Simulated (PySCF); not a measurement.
Intended: H4F4Ga2N2, singlet, geometry from GFN2-xTB (such geometries of metal compounds can be far from the true shape), WB97X/STO-3G run with PySCF.

Input for PySCF:
```python
from pyscf import gto, scf, dft

mol = gto.Mole()
mol.atom = '''
Ga
Ga 1 2.758060
N  2 1.991636 1 46.178778
H  3 1.021708 2 115.395897 1 117.103792
H  3 1.021708 4 107.058565 2 -129.961310
F  1 1.731882 3 110.224151 4 130.321576
F  1 1.731882 6 120.097720 3 129.743975
N  1 1.991636 6 110.224151 7 129.743976
H  8 1.021708 1 115.395896 6 -130.321576
H  8 1.021708 9 107.058565 1 -129.961310
F  2 1.731882 3 110.224151 4 -130.321576
F  2 1.731882 11 120.097720 8 129.743975
'''
mol.basis = 'sto-g'
mol.verbose = 3
mol.build()

mf = dft.RKS(mol)
mf.xc = 'wb97x'
mf.kernel()
```

It wrote (shortened):

```
Traceback (most recent call last):
  File "site-packages/pyscf/gto/basis/__init__.py", line 695, in load
  File "site-packages/basis_set_exchange/api.py", line 213, in get_basis
  File "site-packages/basis_set_exchange/api.py", line 84, in _get_basis_metadata
KeyError: 'Basis set sto-g does not exist'

During handling of the above exception, another exception occurred:

Traceback (most recent call last):
  File "input.py", line 20, in <module>
  File "site-packages/pyscf/gto/mole.py", line 2563, in build
  File "site-packages/pyscf/gto/mole.py", line 458, in format_basis
  File "site-packages/pyscf/gto/mole.py", line 493, in converter
  File "site-packages/pyscf/gto/mole.py", line 486, in load
  File "site-packages/pyscf/gto/basis/__init__.py", line 698, in load
pyscf.lib.exceptions.BasisNotFoundError: sto-g
```

Find the mistake and give the fix.

The basis name is misspelt as sto-g. The run stops with an error: `pyscf.lib.exceptions.BasisNotFoundError: sto-g`. Mend: type STO-3G.
```diff
 '''
-mol.basis = 'sto-g'
+mol.basis = 'sto-3g'
 mol.build()
```
The mended run converges to -4308.66617 Eh.
